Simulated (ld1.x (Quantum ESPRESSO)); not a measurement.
## Pseudopotential generation for zirconium (Zr): TM, LDA (PZ), scalar-relativistic.

Zr, norm-conserving Troullier–Martins (Kleinman–Bylander form), made with ld1.x (Quantum ESPRESSO) 7.5 (LDA (PZ), scalar-relativistic). Core [Ar] 3d10, reference 4s2 4p6 4d2 5s1.75 5p0.25. Waves: 4p (bound): rc 2.15 bohr; 4d (bound): rc 2.55 bohr; 4s (bound): rc 2.10 bohr. Local part: the s channel. Core correction: none.

Occupied shells without a wave of their own: 5p, 5s. They enter only through the test configuration that unscreens the potential.

What the tests gave:

- Cutoffs needed: 25 Ry and 45 Ry (the cutoffs (Ry, on a coarse ladder) from which the occupation-weighted sum of valence levels, in a spherical-Bessel basis at the reference potential, stays within 10 and 1 mRy of its value at 400 Ry)
- Ghost test: no extra level below or beside the all-electron valence levels (p, d, s, f tested) (spherical-Bessel basis up to 400 Ry, 20 bohr box)
- Largest excitation error: -4329 meV (all-electron minus pseudo) for 4s2 4p6 4d2 5s0 5p0, out of 7 test configurations

The potential misses its own reference levels by up to 1.5 eV, so it is not fit for use.

Generation and tests took about 2.6 s on one core of a shared server CPU.
